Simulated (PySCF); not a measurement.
Al2(mu-OH)2(H)4 (Al2H6O2), SMILES [OH][AlH2].[OH][AlH2] (of the two monomers; the molecule is their bridged dimer), neutral, multiplicity 1.

Geometry optimised at TPSSh-D3(BJ)/def2-SVP. A frequency run showed that this geometry is not a minimum. The isomer is the one that the SMILES or the coordinates give; other isomers of the formula were not compared.

Method: PySCF with TDDFT-PBE/def2-SVPD.

Vertical excitations. The molecule is in vacuum. State labels are in the subgroup D2h.

**Question.** List the lowest excited states. (An estimate is asked for; the answer gives what the named calculation found.)

**Answer.** 
```
state  symmetry  energy (eV)  λ (nm)      f           main pairs
-----  --------  -----------  ------  -----  -------------------
S1          B1g         4.99     249  0.000      HOMO→LUMO 100 %
S2           Au         5.36     231  0.000    HOMO−1→LUMO 100 %
S3          B3u         5.51     225  0.000     HOMO→LUMO+1 99 %
S4          B2g         5.85     212  0.000   HOMO−1→LUMO+1 99 %
S5           Au         6.24     199  0.000    HOMO→LUMO+2 100 %
S6          B3g         6.46     192  0.000     HOMO−2→LUMO 99 %
S7          B1g         6.61     188  0.000   HOMO−1→LUMO+2 99 %
S8          B3u         6.80     182  0.027     HOMO→LUMO+3 87 %
S9          B2g         6.89     180  0.000     HOMO→LUMO+4 93 %
S10         B3u         6.98     178  0.121     HOMO→LUMO+5 89 %
T1          B1g         4.81     257      0       HOMO→LUMO 99 %
T2           Au         5.15     241      0     HOMO−1→LUMO 97 %
T3          B3u         5.38     231      0    HOMO→LUMO+1 100 %
T4          B2g         5.74     216      0  HOMO−1→LUMO+1 100 %
```
Triplets are in the Tamm–Dancoff approximation, which puts them higher than full response would, so one can lie above its singlet here.
